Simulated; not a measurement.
Polarisabilities and homonuclear dispersion coefficients (atomic units). All-electron calculation, scalar-relativistic Kohn-Sham, LDA (Slater exchange, Perdew-Wang correlation), spin-polarised, spherical densities, finite nucleus; open shells are filled with parallel spins first (spin-orbit coupling, left out, can overturn this in heavy ions); Fermi nuclear charge, rms radius of each element as measured or else 0.836 A^(1/3) + 0.57 fm. Program: a radial shooting solver on a logarithmic mesh with Libxc functionals. Response by self-consistent Sternheimer equations with the Hartree and adiabatic LDA kernel, the relativistic mass of each level held fixed and spin-orbit coupling left out. For heavy and open-shell atoms this level of theory can miss by tens of per cent. "Uncoupled" leaves out the induced potential. Quadrupole and octupole values are given only where no p, d or f shell is open.

\begin{tabular}{lrrrrrrrr}
species & configuration & alpha1 (bohr^3) & alpha1, uncoupled & alpha2 (bohr^5) & alpha3 (bohr^7) & C6 & C8 & recommended alpha1 \\ \hline
Tl & [Hg] 6p1 & 78.61 & 106.1 & - & - & 797.5 & - & 50 +/- 2 \\
V & [Ar] 3d3 4s2 & 82.71 & 155.2 & - & - & 865.5 & - & 87 +/- 10 \\
Ta2+ & [Xe] 4f14 5d3 & 14.81 & 20.94 & - & - & 84.88 & - & - \\
Hg & [Hg] & 33.77 & 68.38 & 245.6 & 3940 & 328.1 & 12500 & 33.91 +/- 0.34 \\
Fe+ & [Ar] 3d6 4s1 & 23.45 & 33.61 & - & - & 115.8 & - & - \\
V3+ & [Ar] 3d2 & 2.304 & 3.093 & - & - & 5.917 & - & - \\
Os & [Xe] 4f14 5d6 6s2 & 51.37 & 105.4 & - & - & 576.2 & - & 57 +/- 3 \\
U3+ & [Rn] 5f3 & 11.41 & 24.10 & - & - & - & - & - \\
\end{tabular}

Recommended values: Schwerdtfeger and Nagle, table of static dipole polarisabilities (2023 update), measured or computed.

Run times: 8 timed runs behind this took 0.66 to 2.3 s of wall time each (median 2 s), on one thread (processor not recorded).
